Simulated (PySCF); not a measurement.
Molecule: 1-chloro-2-fluorobenzene (Fc1ccccc1Cl, C6H4ClF).

Mapped SMILES: `[F:1][c:2]1[cH:3][cH:4][cH:5][cH:6][c:7]1[Cl:8]`. Hydrogens are named by the atom that carries them.

Geometry PBE0-D3(BJ)/def2-SVP throughout; GIAO in PySCF, gas phase, one conformer, non-relativistic; equivalent atoms averaged; functional PBE0.

(1) How do the shifts δ (against TMS, HCl at the same level) depend on the basis set? (a selection of nuclei; ppm; last column core-seconds on shared hosts with different chips, so compare them loosely)

(2) Which nucleus among those listed moves most, in ppm?

(3) Taking the largest basis, IGLO-III (329 functions), as the yardstick, rank the others by their worst heavy-atom deviation.

## Answers

(1) 
| basis set | functions | C2 | C7 | C6 | C4 | C5 | Cl8 | H(C6) | H(C4) | H(C5) | core-s |
| --- | --- | --- | --- | --- | --- | --- | --- | --- | --- | --- | --- |
| STO-3G | 48 | 125.3 | 112.2 | 111.7 | 111.1 | 106.7 | 71.0 | 7.06 | 7.04 | 6.86 | 4.1 |
| pcSseg-0 | 84 | 175.5 | 139.8 | 141.6 | 138.4 | 134.1 | 157.8 | 7.34 | 7.29 | 7.15 | 6.9 |
| 6-31G | 84 | 154.7 | 126.9 | 127.5 | 124.1 | 120.5 | 119.3 | 7.34 | 7.28 | 7.17 | 8.1 |
| 6-31G* | 124 | 152.0 | 121.7 | 125.3 | 121.7 | 117.4 | 130.4 | 7.24 | 7.14 | 6.99 | 12 |
| cc-pVDZ | 136 | 157.9 | 129.8 | 130.4 | 126.9 | 123.0 | 161.1 | 7.25 | 7.10 | 6.97 | 14 |
| def2-SVP | 136 | 158.3 | 127.7 | 128.7 | 125.1 | 121.3 | 160.4 | 7.25 | 7.02 | 6.88 | 13 |
| pcSseg-1 | 163 | 166.1 | 132.0 | 136.9 | 133.0 | 129.0 | 183.1 | 7.51 | 7.30 | 7.18 | 15 |
| aug-cc-pVDZ | 224 | 156.9 | 128.6 | 129.2 | 125.8 | 122.7 | 175.4 | 7.65 | 7.44 | 7.26 | 31 |
| 6-311+G(2d,p) | 248 | 164.3 | 131.1 | 134.8 | 130.7 | 127.1 | 192.0 | 7.60 | 7.38 | 7.24 | 32 |
| def2-TZVP | 278 | 166.7 | 132.7 | 136.6 | 132.4 | 128.5 | 194.0 | 7.60 | 7.39 | 7.25 | 42 |
| cc-pVTZ | 300 | 165.5 | 131.6 | 135.7 | 131.7 | 127.8 | 177.1 | 7.54 | 7.36 | 7.21 | 48 |
| IGLO-III | 329 | 169.8 | 136.1 | 139.6 | 135.2 | 131.5 | 194.6 | 7.58 | 7.37 | 7.21 | 53 |

(2) Cl8 (chlorine bonded to C): from 71.0 ppm with STO-3G to 194.6 ppm with IGLO-III. The smallest spread is 0.39 ppm, at H(C5). Proton shifts span only some 12 ppm, so a few tenths of a ppm matter as much there as several ppm in carbon.

(3) def2-TZVP 3.4 ppm (278 functions), 6-311+G(2d,p) 5.5 ppm (248 functions), pcSseg-1 11.5 ppm (163 functions), cc-pVTZ 17.5 ppm (300 functions), aug-cc-pVDZ 19.2 ppm (224 functions), cc-pVDZ 33.5 ppm (136 functions), def2-SVP 34.2 ppm (136 functions), pcSseg-0 36.8 ppm (84 functions), 6-31G* 64.2 ppm (124 functions), 6-31G 75.3 ppm (84 functions), STO-3G 123.6 ppm (48 functions).

A small basis that lands close on one nucleus may do so by chance; judge by the trend and by all nuclei.
